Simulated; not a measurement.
The same ligand exchange along the group B, Al, Ga, In.

Gas-phase electronic energies from the program, PBE0-D4/def2-TZVP geometries. CCSD(T)/CBS is the MP2 limit (def2-TZVPP, def2-QZVPP) plus CCSD(T) − MP2 in def2-TZVPP, frozen cores. This one scheme is used for every species. DFT in def2-TZVPP. def2 core potentials past Kr. For Ga, In outer-core shells are correlated without core-valence functions, which leaves a few kJ/mol of doubt a bond. Scalar relativity is left out up to krypton.

```tsv
reaction	CCSD(T)/CBS(def2) (kJ/mol)
`N#CB(F)F` + H–F → boron trifluoride + `C#N`	-109
`N#[C][Al]([F])[F]` + H–F → `[F][Al]([F])[F]` + `C#N`	-114
`N#[C][Ga]([F])[F]` + H–F → `[F][Ga]([F])[F]` + `C#N`	?
`N#[C][In]([F])[F]` + H–F → `[F][In]([F])[F]` + `C#N`	-11
```

Problem. Fill in the missing values. (An estimate is asked.)

Solution. Computed: `N#[C][Ga]([F])[F]` + H–F → `[F][Ga]([F])[F]` + `C#N`: -33.7 kJ/mol.

Largest T1 diagnostic: 0.018, for `[F][In]([F])[F]`.

Wall times of runs on species here: PBE0-D4/def2-TZVP vibrational analysis (9 runs), 1.2 s to 1.8 min each. They ran on 2 to 4 threads of various AMD EPYC, Arm Neoverse and Intel Xeon processors (where recorded), plus one NVIDIA H100 GPU for one of the runs. Some shared hosts and GPUs; development build.
